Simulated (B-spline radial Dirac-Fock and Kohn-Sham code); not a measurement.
## Core and valence levels of Pa³⁺

System: protactinium as Pa³⁺ in the configuration 1s2 2s2 2p6 3s2 3p6 3d10 4s2 4p6 4d10 4f14 5s2 5p6 5d10 5f2 6s2 6p6; nuclear rms radius 5.6995 fm (A = 231).

Model: relaxed Dirac-Fock hole states (ΔSCF) with Breit and QED corrections and a finite nucleus. Program: a radial finite-basis atomic code. Electron correlation is not included. Energies are counted from the vacuum level.

All terms are in eV, carry their sign (relaxation lowers the binding energy) and add up to the binding energy; ⟨r⟩ is the mean radius of the orbital in the initial state.

```tsv
subshell	−ε (Koopmans)	relaxation	Breit	QED	binding energy	⟨r⟩ (bohr)
K	113433.7	-102.94	-461.90	-246.21	112622.6	0.014
L1	21301.9	-61.39	-56.88	-40.41	21143.2	0.057
L2	20506.4	-67.14	-94.14	-2.92	20342.2	0.047
L3	16876.7	-61.27	-50.72	-5.18	16759.5	0.057
M1	5456.2	-34.42	-11.12	-9.51	5401.1	0.149
M2	5095.8	-35.99	-18.86	-0.96	5040.0	0.141
M3	4253.2	-32.76	-9.42	-1.37	4209.6	0.159
M4	3683.3	-36.43	-8.21	0.68	3639.3	0.137
M5	3512.7	-35.36	-5.37	0.25	3472.2	0.143
N1	1441.2	-15.51	-2.47	-2.50	1420.7	0.326
N2	1278.3	-15.65	-4.33	-0.19	1258.1	0.324
N3	1057.1	-13.95	-1.82	-0.30	1041.0	0.359
N4	795.9	-14.20	-1.29	0.21	780.6	0.357
N5	754.8	-13.69	-0.62	0.10	740.6	0.367
N6	410.7	-14.42	0.08	0.19	396.5	0.359
N7	400.2	-14.15	0.37	0.15	386.6	0.364
O1	348.4	-5.81	-0.49	-0.59	341.5	0.687
O2	283.3	-5.53	-0.86	-0.02	276.9	0.716
O3	232.1	-4.76	-0.28	-0.04	227.0	0.791
O4	133.4	-4.05	-0.11	0.06	129.3	0.893
O5	125.6	-3.83	0.01	0.04	121.8	0.921
O6,7	29.53	-1.47	0.10	0.03	28.19	1.483
P1	77.47	-1.05	-0.09	-0.12	76.21	1.531
P2	56.49	-0.91	-0.14	0.00	55.44	1.686
P3	47.27	-0.65	-0.03	0.00	46.58	1.888
```

For the deepest level, K (1s), the Breit terms make up -0.410 % of the binding energy, QED -0.219 % and orbital relaxation -0.091 %.

Spin-orbit splittings: 2p 3582.6 eV, 3p 830.4 eV, 3d 167.1 eV, 4p 217.1 eV, 4d 40.03 eV, 4f 9.94 eV, 5p 49.91 eV, 5d 7.42 eV.

Going to the tabulated ground configuration of the next ion removes an electron from O6,7 (5f), computed at 28.19 eV. NIST lists 30.9 ± 0.4 eV as the ionisation energy of this species (semi-empirical), +2.71 eV from the computed value. Where a p, d or f shell is open in either ion the computed value averages over both j values and all terms, while the table refers to the lowest levels; that difference holds spin-orbit splitting (largest in heavy or highly charged ions), term energies where several electrons share open shells, and correlation, and it can reach 10 % or more.
